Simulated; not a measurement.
Onium cation family: PBE0-D4/def2-TZVP single points on relaxed structures, gas phase. Core potentials for I, no spin–orbit coupling. The structures are stationary points that may keep the symmetry of their start.

```json
{"species": "diphenyliodonium (C12H10I⁺)", "atoms": "23", "state": "singlet", "geometry": "PBE-D4/def2-SVP", "HOMO (eV)": "-11.29", "LUMO (eV)": "-5.97", "gap (eV)": "5.32", "point group (within 0.1 Å)": "–"}
{"species": "N-butyl-N-methylpyrrolidinium (C9H20N⁺)", "atoms": "30", "state": "singlet", "geometry": "r2SCAN-D4/def2-SVP", "HOMO (eV)": "-12.55", "LUMO (eV)": "-3.15", "gap (eV)": "9.41", "point group (within 0.1 Å)": "–"}
{"species": "N-butylpyridinium (C9H14N⁺)", "atoms": "24", "state": "singlet", "geometry": "PBE-D4/def2-SVP", "HOMO (eV)": "-12.46", "LUMO (eV)": "-6.51", "gap (eV)": "5.96", "point group (within 0.1 Å)": "Cs"}
{"species": "(4-methoxyphenyl)phenyliodonium (C13H12IO⁺)", "atoms": "27", "state": "singlet", "geometry": "PBE-D4/def2-SVP", "HOMO (eV)": "-10.21", "LUMO (eV)": "-5.64", "gap (eV)": "4.57", "point group (within 0.1 Å)": "–"}
{"species": "phenacyltetrahydrothiophenium (C12H15OS⁺)", "atoms": "29", "state": "singlet", "geometry": "PBE-D4/def2-SVP", "HOMO (eV)": "-10.60", "LUMO (eV)": "-5.45", "gap (eV)": "5.15", "point group (within 0.1 Å)": "–"}
{"species": "1-ethyl-3-methylimidazolium (C6H11N2⁺)", "atoms": "19", "state": "singlet", "geometry": "r2SCAN-D4/def2-SVP", "HOMO (eV)": "-12.07", "LUMO (eV)": "-4.96", "gap (eV)": "7.11", "point group (within 0.1 Å)": "–"}
{"species": "tris(4-fluorophenyl)sulfonium (C18H12F3S⁺)", "atoms": "34", "state": "singlet", "geometry": "PBE-D4/def2-SVP", "HOMO (eV)": "-10.73", "LUMO (eV)": "-5.09", "gap (eV)": "5.64", "point group (within 0.1 Å)": "C3"}
```

(1) Estimate the rows for 1-butyl-3-methylimidazolium (C8H15N2⁺) (singlet, PBE0-D4/def2-SVP geometry); methyldiphenylsulfonium (C13H13S⁺) (singlet, PBE0-D4/def2-SVP geometry); bis(4-fluorophenyl)iodonium (C12H8F2I⁺) (singlet, r2SCAN-D4/def2-SVP geometry).

(1) 
```tsv
species	atoms	state	geometry	HOMO (eV)	LUMO (eV)	gap (eV)	point group (within 0.1 Å)
1-butyl-3-methylimidazolium (C8H15N2⁺)	25	singlet	PBE0-D4/def2-SVP	-11.96	-4.89	7.06	–
methyldiphenylsulfonium (C13H13S⁺)	27	singlet	PBE0-D4/def2-SVP	-11.16	-5.17	5.99	–
bis(4-fluorophenyl)iodonium (C12H8F2I⁺)	23	singlet	r2SCAN-D4/def2-SVP	-11.23	-6.04	5.19	C2
```

The gap (eV) runs from 4.57 ((4-methoxyphenyl)phenyliodonium) to 9.41 (N-butyl-N-methylpyrrolidinium).

Wall-clock times, where recorded: PBE0-D4/def2-SVP single point (34 atoms), 16 s on 8 threads; PBE-D4/def2-SVP relaxation (5 runs, 23 to 34 atoms), 9 s to 2.1 min each on 4 to 8 threads; r2SCAN-D4/def2-SVP relaxation (3 runs, 19 to 30 atoms), 23 s to 3 min each on 4 threads; PBE0-D4/def2-TZVP single point (18 runs, 19 to 34 atoms), 6.5 s to 2.4 min each on 4 to 8 threads; PBE0-D4/def2-SVP relaxation (2 runs, 25 to 27 atoms), 41 s to 8.9 min each on 4 threads. They ran on various Arm Neoverse and Intel Xeon processors. Launch command of the longest: `dft run in.yaml --threads 4 --pin off --events-out ev --progress --plain --max-ram 6963MiB`. This isn't a like-for-like benchmark. The hosts were shared, so the times are rough. The program was a development build.
